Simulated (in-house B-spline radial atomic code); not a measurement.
Whole-atom quantities along the 91-electron series, configuration [Rn] 5f5. Breit and QED terms are first order and not part of the total energy; the density at the nucleus is averaged over the nuclear charge. Computed with an all-electron radial atomic-structure program (B-spline basis): Dirac-Hartree-Fock, average of the configuration, finite nuclei.

For ions that NIST doesn't list, the configuration is carried over from the isoelectronic series.

```csv
ion,Z,E/Z² (Eh),Σ<r²> (bohr²),n(0)/Z³ (bohr⁻³),Lamb diamagnetic shielding (ppm),repulsion over attraction,Breit energy (eV),vacuum polarisation (eV),Dirac less non-relativistic energy (Eh)
Sg15+,106,-3.6178,23.613,14.543,18184.8,0.12046,1691.02,-531.46,-4805.37
Bh16+,107,-3.6408,22.532,15.413,18537,0.11904,1753.79,-567.42,-5042.63
Hs17+,108,?,?,?,?,?,?,?,?
Mt18+,109,-3.6874,20.599,17.267,19267.9,0.11618,1885.65,-646.99,-5549.39
Ds19+,110,-3.7112,19.732,18.268,19647.7,0.11473,1954.94,-691.05,-5819.99
Rg20+,111,-3.7353,18.921,19.431,20039.5,0.11327,2026.72,-738.93,-6103.83
Cn21+,112,-3.7597,18.163,20.623,20441.8,0.1118,2100.93,-790.07,-6400.2
Fl23+,114,?,?,?,?,?,?,?,?
Mc24+,115,-3.8351,16.152,24.856,21725.6,0.10733,2339.91,-968.79,-7375.17
Lv25+,116,?,?,?,?,?,?,?,?
Ts26+,117,-3.8874,14.996,28.231,22652.8,0.10429,2514.12,-1112.27,-8103.37
Og27+,118,-3.9143,14.464,30.152,23141.3,0.10276,2606.22,-1192.93,-8493.84
```

Problem. Fill in the row of Hs17+.

Solution. E/Z² (Eh): -3.664; Σ<r²> (bohr²): 21.53; n(0)/Z³ (bohr⁻³): 16.377; Lamb diamagnetic shielding (ppm): 18898.8; repulsion over attraction: 0.11761; Breit energy (eV): 1818.7; vacuum polarisation (eV): -606.19; Dirac less non-relativistic energy (Eh): -5290.99.

Problem. Fill in the row of Fl23+.

Solution. E/Z² (Eh): -3.8095; Σ<r²> (bohr²): 16.782; n(0)/Z³ (bohr⁻³): 23.3; Lamb diamagnetic shielding (ppm): 21283.6; repulsion over attraction: 0.10883; Breit energy (eV): 2257.36; vacuum polarisation (eV): -904.45; Dirac less non-relativistic energy (Eh): -7034.88.

Problem. Fill in the row of Lv25+.

Solution. E/Z² (Eh): -3.861; Σ<r²> (bohr²): 15.557; n(0)/Z³ (bohr⁻³): 26.453; Lamb diamagnetic shielding (ppm): 22181; repulsion over attraction: 0.10582; Breit energy (eV): 2425.39; vacuum polarisation (eV): -1037.6; Dirac less non-relativistic energy (Eh): -7730.61.

Problem. With what power of Z does the column «vacuum polarisation (eV)» change over this range?

Solution. A fit of the logarithm of its size against log Z from Z = 106 to 118 has slope 7.54.

Timing: 24 timed runs behind this took 0.08 to 2.5 s of wall time each (median 0.52 s), on one thread (processor not recorded).
